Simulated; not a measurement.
Cn98+, configuration [Ne] 3s2 3p2 (not the ground configuration). Calculated with a radial shooting solver on a logarithmic mesh with Libxc functionals: Dirac Kohn-Sham, PBE, spin-unpolarised, spherical densities, finite nucleus; open shells fill j = l - 1/2 first; Fermi nuclear charge, rms radius 6.07 fm (estimated from 0.836 A^(1/3) + 0.57 fm).

Normalised radial functions P(r) = r R(r) (large component), r in bohr:

r	3s1/2
0.001054	1.1277
0.001298	1.2240
0.001611	1.3169
0.001999	1.3951
0.002461	1.4469
0.003055	1.4633
0.003791	1.4253
0.004668	1.3194
0.005793	1.1177
0.00719	0.8048
0.008852	0.3891
0.01099	-0.1547
0.01363	-0.7772
0.01679	-1.3801
0.02083	-1.8893
0.02586	-2.1169
0.03184	-1.9102
0.03951	-1.1479
0.04904	0.1268
0.06038	1.5866
0.07494	2.8889
0.093	3.4949
0.1145	3.2191
0.1421	2.2735
0.1764	1.2005
0.2172	0.4719
0.2695	0.1204
0.3345	0.0188

3s1/2: eigenvalue -19617.3 eV, 2 radial nodes at r = 0.0104, 0.0481 bohr, <r> = 0.101 bohr, 90 % of the charge inside 0.150 bohr.

Time and hardware: the run behind this took 0.05 s of wall time on one thread (processor not recorded).
